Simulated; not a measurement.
Results of a calculation; reference values are marked as such.
Task: Isoelectronic series with 13 electrons, all held in the configuration [Ne] 3s2 3p1, which need not be the ground one along the series. Code: a radial shooting solver on a logarithmic mesh with Libxc functionals. Model: scalar-relativistic Kohn-Sham, PBE, spin-unpolarised, spherical densities, point nucleus. Total energies (hartree) and orbital eigenvalues (eV):

ion,E (hartree),3p,3s,2p
Al,-242.68469,-2.7121,-7.7529,-69.6431
Cu16+,-1525.53978,-533.7789,-577.5936,-1485.738
Rb24+,-2602.48742,-1097.814,-1166.995,-2863.374
Rh32+,-3983.10674,-1863.092,-1966.975,-4695.530
I40+,-5682.10189,-2834.108,-2988.126,-6993.196
Pm48+,-7718.8606,-4016.685,-4244.911,-9770.247
Tm56+,-10118.7894,-5417.997,-5756.736,-13043.49
Ir64+,-12915.4079,-7046.653,-7549.695,-16832.84
At72+,-16153.7511,-8912.825,-9659.434,-21161.48

Estimate the row of Sc8+.

Result: E (hartree) -741.39274; 3p -168.0699; 3s -191.5743; 2p -554.7683.

Time and hardware: 10 timed runs behind this took 0.05 to 0.06 s of wall time each (median 0.06 s), on one thread (processor not recorded).
